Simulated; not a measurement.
input.yaml

```yaml
crystal:
  periodic: [false, false, false]
  atoms:
    - { symbol: C, position_ang: [-1.467588, 1.105185, -0.138484] }
    - { symbol: B, position_ang: [-0.220543, 0.163235, -0.362336] }
    - { symbol: C, position_ang: [0.767214, -0.480262, 0.510454] }
    - { symbol: O, position_ang: [0.937047, -0.574948, 1.882099] }
    - { symbol: S, position_ang: [2.160786, -1.065828, -0.433862] }
    - { symbol: H, position_ang: [-1.612893, 1.323945, 0.937127] }
    - { symbol: H, position_ang: [-2.412311, 0.668477, -0.51122] }
    - { symbol: H, position_ang: [-1.343263, 2.080534, -0.64481] }
    - { symbol: H, position_ang: [0.019697, -0.144786, -1.605393] }
    - { symbol: H, position_ang: [2.077748, -2.463917, -0.438581] }
    - { symbol: H, position_ang: [0.131246, -0.182678, 2.276461] }
    - { symbol: H, position_ang: [1.03986, -0.484255, -1.437556] }
basis:
  gaussian: { orbitals: "6-31G*" }
hamiltonian:
  xc: pbe
phonons: {}
```

Run as:

```bash
$ dft run input.yaml --threads 2 --pin off --max-ram 3072MiB --backend cpu --events-out ev --progress --plain --runs-dir out
```

Hardware: 2 threads of Arm Neoverse V2 (shared host).

Question: Roughly how long does this run take, and how much memory?

Answer: 65 s, with a peak of 0.12 GiB, for 0 ionic steps.
